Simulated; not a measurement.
Reaction (cleavage of the Si–Si bond): `[SiH3][SiH2][SiH3]` + `O[CH2][ZnH]` → `[SiH3]O[CH2][ZnH]` + `[SiH3][SiH3]`

Gas-phase electronic energies from the program, PBE0-D4/def2-TZVP geometries. CCSD(T)/CBS adds triple-zeta CCSD(T) − MP2 to the extrapolated MP2 energy (def2 sets, frozen cores). Functionals use def2-TZVPP. B3LYP here is the variant with VWN-RPA as its local correlation; programs differ in this. Scalar relativity is left out up to krypton. Each species was taken in one conformer, which may not be the lowest.

```csv
level,ΔE (kcal/mol),difference from CCSD(T)/CBS
PBE-D4,-14.8,6.3
PBE0-D4,-16.6,4.5
B3LYP-D4,-20.9,0.2
CAM-B3LYP-D4,-22.9,-1.8
PBE-QIDH,-20.1,1.0
PBE,-14.9,6.2
revPBE,-14.5,6.6
PBE0,-16.8,4.3
CAM-B3LYP,-23.2,-2.1
CCSD/def2-SVP,-21.3,-0.2
HF/def2-TZVPP,-27.3,-6.2
SCS-MP2/def2-TZVPP,-24.3,-3.2
CCSD/def2-TZVPP,-22.3,-1.2
CCSD(T)/def2-TZVPP,-21.5,-0.4
MP2/def2-QZVPP,-23.1,-2.0
SCS-MP2/def2-QZVPP,-24.2,-3.1
CCSD(T)/CBS,-21.1,0
```

Largest T1 diagnostic among the species: 0.014.

From r2SCAN to r2SCAN0 (25 % exact exchange), in def2-TZVPP and without D4, ΔE moves by −0.9 kcal/mol. Leaving LDA and LC-ωPBE aside and taking each functional with its dispersion term where it has one, the values, not all of them listed here, spread over 8.5 kcal/mol, from BHLYP-D4 to PBE-D4. LDA lies −1.0 kcal/mol from PBE without D4. In def2-TZVPP, CCSD(T) changes the Hartree–Fock value by +5.8 kcal/mol (the triples alone add +0.8 kcal/mol) and MP2 by +4.1 kcal/mol.

Wall times of runs on species here (7 to 11 atoms): CCSD(T)/def2-SVP single point (2 runs), 0.6 to 0.9 s each; BHLYP-D4/def2-TZVPP single point (4 runs), 1.4 to 3.6 s each; MP2/def2-QZVPP single point (2 runs), 8.5 s each; PBE0-D4/def2-TZVP vibrational analysis (4 runs), 20 s to 2.2 min each. They ran on 2 to 4 threads of Arm Neoverse V1 or Intel Xeon 6975P-C (where recorded). Some hosts were shared, and the program was a development build.
